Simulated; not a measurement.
Task: Charge is removed step by step from the 1s down level of the neon ion Ne3+, starting from 1s(up 1, down 1) 2s2 2p3. Method: scalar-relativistic Kohn-Sham, LDA (Slater exchange, Perdew-Wang correlation), spin-polarised, spherical densities, finite nucleus; open shells are filled with parallel spins first; Fermi nuclear charge, rms radius 3.0055 fm; computed with a radial shooting solver on a logarithmic mesh with Libxc functionals. At the starting occupation the eigenvalue is -906.06 eV. Estimate the energy to remove one whole electron from this level, the eigenvalue at the end, and how far E(n) bends from a straight line.

Result: Delta-SCF 952.30 eV; final eigenvalue -983.71 eV; the deviation from the straight line is -10.742 eV at 0.5 electron removed, the largest on the grid computed. Slater's transition state (half an electron removed) gives 954.73 eV. Integrating minus the eigenvalue over the occupation (Janak's theorem) gives 952.27 eV. In this scalar-relativistic scheme the density is built from large components alone, so the theorem holds only approximately. The mean slope of the eigenvalue, de/dn, is 77.7 eV per electron.

Time and hardware: 9 timed runs behind this took 0.08 to 0.09 s of wall time each (median 0.09 s), on one thread (processor not recorded).
